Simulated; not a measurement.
One change: `[CH3][Ga]([Cl])[Cl]` becomes `CB(Cl)Cl`.

PBE0-D4/def2-TZVP geometries, multiplicity 1.

Scalar relativity is left out up to krypton.

| property | `[CH3][Ga]([Cl])[Cl]` |
| --- | --- |
| LUMO energy (ωB97M-V/def2-TZVPP) / eV | 0.55 |
| HOMO energy (PBE0/def2-TZVPP) / eV | -8.79 |
| LUMO energy (PBE/def2-TZVPP) / eV | -1.98 |
| HOMO–LUMO gap (PBE/def2-TZVPP) / eV | 5.48 |
| HOMO energy (ωB97M-V/def2-TZVPP) / eV | -10.97 |
| HOMO–LUMO gap (PBE0/def2-TZVPP) / eV | 7.60 |

(1) Give the same properties after the change, and the shifts. (An estimate is asked.)

Answers

(1) The calculation gave: 
```json
{"property": "LUMO energy (ωB97M-V/def2-TZVPP) / eV", "`CB(Cl)Cl`": "0.90", "shift": "0.35"}
{"property": "HOMO energy (PBE0/def2-TZVPP) / eV", "`CB(Cl)Cl`": "-8.94", "shift": "-0.15"}
{"property": "LUMO energy (PBE/def2-TZVPP) / eV", "`CB(Cl)Cl`": "-2.17", "shift": "-0.19"}
{"property": "HOMO–LUMO gap (PBE/def2-TZVPP) / eV", "`CB(Cl)Cl`": "5.34", "shift": "-0.14"}
{"property": "HOMO energy (ωB97M-V/def2-TZVPP) / eV", "`CB(Cl)Cl`": "-11.21", "shift": "-0.24"}
{"property": "HOMO–LUMO gap (PBE0/def2-TZVPP) / eV", "`CB(Cl)Cl`": "7.73", "shift": "0.13"}
```

Positive LUMOs are unbound, so they and the gaps depend on the basis.

Wall-clock times of runs on species here (7 atoms): PBE0-D4/def2-TZVPP single point (2 runs), 1.6 to 2.9 s each; B97M-V/def2-TZVPP single point (2 runs), 5.5 to 6.5 s each; PBE0-D4/def2-TZVP relaxation (2 runs), 17 to 51 s each; PBE0-D4/def2-TZVP vibrational analysis (2 runs), 52 to 87 s each. They ran on 4 threads of Arm Neoverse V1. The hosts were shared, so the times are rough. The program was a development build.
